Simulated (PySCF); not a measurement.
PySCF input:

```python
from pyscf import gto, scf, dft

mol = gto.M(
    atom='''
    Ge   -0.10821585    0.27256027   -0.13785400
    O    -1.22851902   -0.99397578   -0.04157921
    F     1.47678438   -0.08556918    0.52710684
    ''',
    basis='def2-tzvpd',
    charge=0,
    spin=1,
    verbose=4,
)

mf = dft.UKS(mol, xc='m062x').density_fit(auxbasis='def2-universal-jkfit')
mf.grids.level = 4
mf.conv_tol = 1e-9
mf.max_cycle = 100
mf.max_memory = 1500
mf.kernel()
if not mf.converged:
    mf = mf.newton()
    mf.kernel(mf.make_rdm1())
for _ in range(2):
    mo, _, stable, _ = mf.stability(return_status=True)
    if stable:
        break
    mf.kernel(mf.make_rdm1(mo, mf.mo_occ))
mf.analyze()
```

### Question
What final total energy does it print?

### Answer
-2252.07728 Eh (M06-2X/def2-TZVPD).

It need not be the lowest isomer of its formula.
